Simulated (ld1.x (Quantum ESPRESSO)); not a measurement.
## PBE PAW dataset for Nd (Z = 60), scalar-relativistic all-electron reference.

- Element: neodymium
- Generator: ld1.x (Quantum ESPRESSO) 7.5
- Type: PAW
- Functional: PBE
- Relativity: scalar-relativistic
- Frozen core: [Kr] 4d10 5s2
- Valence charge: 12
- Reference configuration: 4f4 5p6 5d0 6s1.5 6p0.5
- Partial waves: 6s (bound): rcut 2.25, rcutus 2.95 bohr; 6s channel at 0.05 Ry: rcut 2.25, rcutus 2.95 bohr; 5p (bound): rcut 2.50, rcutus 3.30 bohr; 6p (bound): rcut 2.50, rcutus 3.30 bohr; 5d (bound, empty): rcut 2.20, rcutus 2.95 bohr; 5d channel at 0.15 Ry: rcut 2.20, rcutus 2.95 bohr; 4f (bound): rcut 1.35, rcutus 1.60 bohr; 4f channel at 1.3 Ry: rcut 1.35, rcutus 1.60 bohr
- Local potential: all-electron potential smoothed inside 1.45 bohr (lloc = -1)
- Core correction: Bessel-smoothed model core inside 1.35 bohr
- Augmentation charge: PSQ, inside the norm-conserving radii

All-electron outer shells of the reference configuration (PBE, scalar-relativistic, ld1.x):

```
shell  level (eV)  outermost node (bohr)  outermost maximum (bohr)
   4d     -117.27                   0.29                      0.62
   5s      -41.09                   0.72                      1.32
   5p      -22.71                   0.77                      1.50
   6s       -3.85                   1.77                      3.78
   5d       -2.39                   0.88                      2.21
   4f       -2.36                      –                      0.67
   6p       -1.52                   2.13                      4.98
```

Task: Does this generation succeed?

Result: No. ld1.x (Quantum ESPRESSO) 7.5 stopped with "new_paw_hamiltonian: negative rho": the pseudo-density turned negative during the self-consistent test, most likely because a state had been found with a wrong node count and its wave set to zero before. Before that it printed "Warning: n=1, l=0 expected 0 nodes, found 1".

The run behind this lasted 0.82 s of wall time on one thread (processor not recorded).
